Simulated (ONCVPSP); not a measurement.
curium (Cm) ONCV: all-electron and pseudo phase curves

```json
{
 "Element": "curium (Cm)",
 "Generator": "ONCVPSP 4.0.1",
 "Type": "optimised norm-conserving Vanderbilt (ONCV)",
 "Functional": "PBEsol",
 "Relativity": "scalar-relativistic",
 "Frozen core": "[Xe] 4f14 5d10",
 "Valence charge": "18",
 "Reference configuration": "5f7 6s2 6p6 6d1 7s1.5 (charge +0.5)",
 "Partial waves": "6s+7s: rc 2.20 bohr, ncon 3, nbas 7, qcut 6.7 1/bohr, 2 projectors; 6p: rc 2.85 bohr, ncon 4, nbas 8, qcut 5.3 1/bohr, 3 projectors, debl 0.3 Ha; 6d: rc 3.05 bohr, ncon 4, nbas 9, qcut 4.1 1/bohr, 2 projectors, debl 1.3 Ha; 5f: rc 1.30 bohr, ncon 4, nbas 8, qcut 13.2 1/bohr, local",
 "Local potential": "the f channel",
 "Core correction": "Teter function fitted to the true core (icmod 2), fcfact 0.65"
}
```

In the p channel the program set the typed energies aside and used -1.068, 0.250, 0.550 Ha.

The phase is arctan(r·R′/R) of the radial function R(r), unwrapped; energies in Ha, scanned from -4 to 5 Ha. A pole is an energy at which the radial function vanishes at the test radius. The pseudo phase is shifted by a multiple of π to meet the all-electron one at the reference energy, and phase errors are pseudo minus all-electron; the curves can meet again beyond the range given. Levels narrower than the energy grid can be missing from the lists of poles. Where the grid stepped over a known ghost or core level, its pole and its step of π were put in at the level’s energy.

Q: For each channel, where are the poles, and over which energies does the pseudopotential scatter like the atom?

A:

```
channel  radius (bohr)  reference energy (Ha)  poles, all-electron       poles, pseudo  unbroken range about the reference energy with phases within 0.05 rad  phase error 1 Ha above the reference energy (rad)
      s           2.23                  -0.26          -1.96, 3.61         -1.96, 3.49                                                              below 4.9                                             -0.002
      p           2.89                  -1.07          -0.96, 2.12  -1.55, -0.96, 2.12                                                             above -1.6                                             +0.000
      d           3.10                  -0.18           0.20, 2.88          0.20, 2.88                                                              below 4.4                                             -0.000
      f           1.32                  -0.36                 1.53                1.57                                                              below 4.7                                             +0.002
```

Note: ghosts flagged at negative energy: s at -327.4 eV, p at -42.2 eV; GHOST(+) flagged for d at 29.6 eV. A true bound ghost makes a file unfit for plane-wave use.

Phases in the s channel:

```
E (Ha)  all-electron  pseudo
 -3.98         1.320   1.320
 -3.74         1.300   1.300
 -3.50         1.272   1.272
 -3.26         1.232   1.232
 -3.02         1.166   1.166
 -2.78         1.026   1.026
 -2.54         0.527   0.527
 -2.30        -1.032  -1.032
 -2.06        -1.498  -1.498
 -1.82        -1.641  -1.641
 -1.58        -1.720  -1.720
 -1.34        -1.780  -1.780
 -1.10        -1.838  -1.838
 -0.86        -1.902  -1.902
 -0.62        -1.983  -1.983
 -0.38        -2.096  -2.096
 -0.14        -2.274  -2.274
  0.10        -2.580  -2.580
  0.34        -3.083  -3.084
  0.58        -3.644  -3.646
  0.82        -4.022  -4.024
  1.06        -4.238  -4.240
  1.30        -4.368  -4.370
  1.54        -4.452  -4.455
  1.78        -4.512  -4.515
  2.02        -4.557  -4.560
  2.26        -4.592  -4.595
  2.50        -4.621  -4.624
  2.74        -4.645  -4.649
  2.98        -4.666  -4.671
  3.22        -4.685  -4.691
  3.46        -4.702  -4.710
  3.70        -4.718  -4.729
  3.94        -4.734  -4.748
  4.18        -4.750  -4.768
  4.42        -4.766  -4.791
  4.66        -4.784  -4.819
  4.90        -4.803  -4.856
```

Timing: the ONCVPSP run behind this took 6.5 s on one thread (processor not recorded).
